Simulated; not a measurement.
Cartesian coordinates in Å:
```
C -0.8208 1.1324 -0.0228
Si 0.3001 -0.2752 -0.2532
O 0.3766 -1.1110 1.1309
F -0.1760 -1.2118 -1.4446
F 1.7487 0.1997 -0.6994
H -1.3237 1.3161 0.9196
H -1.0314 1.8436 -0.8137
H 0.9266 -1.8937 1.1832
```

Total charge 0; spin multiplicity 2.

Question: List the PBE0/def2-TZVPP orbital energies in eV. (An estimate is asked.)

Answer: the program gave: α occupied: -1804.51, -673.90, -673.90, -523.24, -279.08, -146.57, -101.29, -101.28, -101.21, -33.65, -33.08, -28.77, -20.00, -16.36, -14.96, -14.02, -13.33, -12.94, -12.37, -12.34, -11.92, -11.01, -10.80, -10.18, -7.77. α empty: 0.68, 1.66, 2.23, 2.95, 3.03, 3.74, 4.46, 5.33. β occupied: -1804.51, -673.88, -673.88, -523.23, -278.69, -146.58, -101.29, -101.28, -101.22, -33.62, -33.05, -28.75, -18.87, -16.25, -14.94, -13.97, -13.24, -12.92, -12.33, -12.08, -11.87, -10.93, -10.52, -10.12. β empty: -2.82, 0.73, 1.80, 2.32, 3.02, 3.50, 3.80, 4.62. ⟨S²⟩ = 0.754.
